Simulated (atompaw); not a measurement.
## Pseudopotential generation for strontium (Sr): PAW (atompaw), PBEsol, scalar-relativistic.

atompaw 4.2.0.5 input, output lines left out:

```
Sr 38
GGA-PBESOL scalarrelativistic loggrid 1500 logderivrange -5 5 251
5 5 4 0 0 0
5 0 1.75
5 1 0.25
4 2 0
0 0 0
c
c
c
v
v
c
c
v
v
c
v
2
3.00 2.25 2.65 1.50
n
n
y
0.25
n
custom rrkj gramschmidtortho sinc
3 0 vpsmatchnc
2.20
3.00
2.40
3.00
3.00
3.00
```

All-electron outer shells of the reference configuration (PBEsol, scalar-relativistic, ld1.x):

| shell | level (eV) | outermost node (bohr) | outermost maximum (bohr) |
| --- | --- | --- | --- |
| 3p | -256.25 | 0.19 | 0.43 |
| 3d | -128.37 | – | 0.38 |
| 4s | -41.22 | 0.59 | 1.19 |
| 4p | -23.14 | 0.61 | 1.33 |
| 5s | -3.71 | 1.65 | 3.67 |
| 4d | -1.52 | 0.65 | 2.09 |
| 5p | -1.42 | 1.96 | 4.83 |

(1) Is a potential produced?

Answers

(1) No. atompaw 4.2.0.5 stopped with "atompaw: The overlap operator has at least one negative eigenvalue!": the overlap operator built from these waves and projectors is not positive definite.

Timing: the atompaw run behind this lasted 5.1 s of wall time on one thread (processor not recorded).
